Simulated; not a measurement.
Reaction (ligand exchange at the Sn–N bond): `C[CH](C)[Sn][NH2]` + HCl → `C[CH](C)[Sn][Cl]` + NH₃

Gas-phase electronic energies from the program, PBE0-D4/def2-TZVP geometries. CCSD(T)/CBS is the MP2 limit (def2-TZVPP, def2-QZVPP) plus CCSD(T) − MP2 in def2-TZVPP, frozen cores. This one scheme is used for every species. def2 core potentials past Kr. For Sn outer-core shells are correlated without core-valence functions, which leaves a few kJ/mol of doubt a bond. One conformer a species, not always the lowest.

```csv
species,CCSD(T)/CBS(def2) energy (Eh)
`C[CH](C)[Sn][NH2]`,-388.31924
HCl,-460.38127
`C[CH](C)[Sn][Cl]`,-792.22854
NH₃,-56.50880
```

Q: Work out ΔE.

A: ΔE = (-792.22854) + (-56.50880) − (-388.31924) − (-460.38127) = -0.03683 Eh = -1.00 eV.

Q: What do rigid-rotor, harmonic-oscillator terms from PBE0-D4/def2-TZVP frequencies (298.15 K, 1 bar) make of the CCSD(T)/CBS value? (An estimate is asked.)

A: the program gave: ΔZPE = +0.10 eV, ΔH = -0.90 eV, ΔS = 8 J/(mol·K), ΔG = -0.93 eV. Modes under 50 cm⁻¹ make the entropy rough.

Largest T1 diagnostic among the species: 0.015.

In def2-TZVPP, CCSD(T) changes the Hartree–Fock value by +0.24 eV (the triples alone add +0.03 eV) and MP2 changes it by +0.21 eV. From r2SCAN to r2SCAN0 (25 % exact exchange), in def2-TZVPP and without D4, ΔE moves by −0.04 eV.

Wall times of runs on species here (2 to 14 atoms): PBE0-D4/def2-TZVPP single point (4 runs), 0.2 to 5.5 s each; CCSD(T)/def2-TZVPP single point (4 runs), 0.25 s to 24 min each. They ran on 2 to 8 threads of various AMD EPYC and Arm Neoverse processors (where recorded). Some hosts were shared, and the program was a development build.
